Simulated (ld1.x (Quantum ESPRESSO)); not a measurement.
## Configuration tests for technetium (Tc) (PAW)

ld1.x (Quantum ESPRESSO) 7.5 input, shortened:

```
&input
   title='Tc', zed=43., rel=1, dft='WC', iswitch=3,
   config='[Kr] 4d5 5s2 5p0'
 /
 &inputp
   pseudotype=3, lpaw=.true., tm=.true., lloc=-1, rcloc=2.20,
   nlcc=.true., new_core_ps=.true.,
   which_augfun='PSQ', rmatch_augfun_nc=.true.
 /
6
4S  1  0   2.00   0.00  1.70  1.85  0.0
5S  2  0   2.00   0.00  1.70  1.85  0.0
4P  2  1   6.00   0.00  1.55  1.90  0.0
5P  3  1   0.00   0.00  1.55  1.90  0.0
4D  3  2   5.00   0.00  1.90  2.35  0.0
4D  3  2   0.00   0.10  1.90  2.35  0.0
 &test
   configts(1)='4s2 4p6 4d5 5s2 5p0'
 /
```

Energies are relative to the spin-unpolarised reference configuration 4s2 4p6 4d5 5s2 5p0; without spin polarisation the order of configurations can differ from experiment. Not all tests gave a result: test run stopped at test 4 of 7 (negative rho).

Its overlap operator is not positive definite in a basis up to 400 Ry (lowest eigenvalue s -0.20), so the file is unfit for use: the generalised eigenproblem breaks down once the basis is large enough, and its test numbers describe a broken file.

```tsv
valence configuration	charge	ΔE all-electron (eV)	error AE − PS (meV)
4s2 4p6 4d5 5s1 5p0	+1	8.207	+4.3
4s2 4p6 4d5 5s0 5p0	+2	23.033	+14
4s2 4p6 4d4 5s0 5p0	+3	51.731	-0.7
```

Levels in the configuration 4s2 4p6 4d5 5s0 5p0:

```tsv
level	all-electron (eV)	pseudo (eV)
4s	-89.587	-89.568
4p	-61.568	-61.590
4d	-22.495	-22.510
```

The ghost test of this file was not conclusive.

The run behind this took 1.4 s on one thread (processor not recorded).
